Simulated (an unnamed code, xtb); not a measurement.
# C3H6OSeSi: 4 structures ranked

4 gas-phase structures of C3H6OSeSi, from a drawn sample of its isomers (lower ones may exist). Each was relaxed with GFN2-xTB; where two conformers were screened, the lower at r2SCAN-D4/def2-SVP is listed:

A. `C=C1C[Si@H]([SeH])O1`, a singlet
B. `C#CC[Se][SiH2]O`, a singlet
C. `C=C1O[SiH2]C[Se]1`, a singlet
D. `C#C[Si@H]([SeH])OC`, a singlet

Problem. Which do you expect lowest at r2SCAN-D4/def2-SVP, and how would the others follow?

Solution. Calculated order at r2SCAN-D4/def2-SVP: A (0.0), C (8.4), D (20.6), B (26.1) kcal/mol.

Energies above the lowest of each column, in kcal/mol; the last columns are at PBE-D3(BJ)/def2-SVP geometries and were run for some of them only (a dash: not run or not comparable):

| structure | GFN2-xTB | HF/STO-3G | r2SCAN-D4/def2-SVP | PBE-D3(BJ)/def2-SVP | CCSD(T)/def2-SVP + ΔMP2/def2-TZVPP |
| --- | --- | --- | --- | --- | --- |
| A | 1.4 | 2.6 | 0.0 | 0.0 | 0.0 |
| C | 0.0 | 0.0 | 8.4 | 9.0 | 7.0 |
| D | 21.0 | 29.5 | 20.6 | 23.5 | 12.7 |
| B | 13.6 | 44.6 | 26.1 | – | – |

CCSD(T)/def2-SVP + ΔMP2/def2-TZVPP puts A lowest of those it was run on; GFN2-xTB picks C, HF/STO-3G picks C. Some further structures that were screened fall inside this span and aren't listed. Flexible structures stand in one conformer each, not always the lowest. Frequencies (GFN2-xTB) were run for A, C, D alone. The ΔMP2 step shifts differences by up to 3.0 kcal/mol, which makes them less sure. ΔMP2 is the change of the MP2 energy from the smaller to the larger basis.

Over these structures GFN2-xTB departs from r2SCAN-D4/def2-SVP by 5.7 kcal/mol on average once a common shift is removed. The r2SCAN-D4/def2-SVP energy: about 1.7 s on a shared host (unnamed code).

Hardware used for the timed runs behind this: 4 threads of Arm Neoverse V1. The machines were shared, and the unnamed code was a development build.
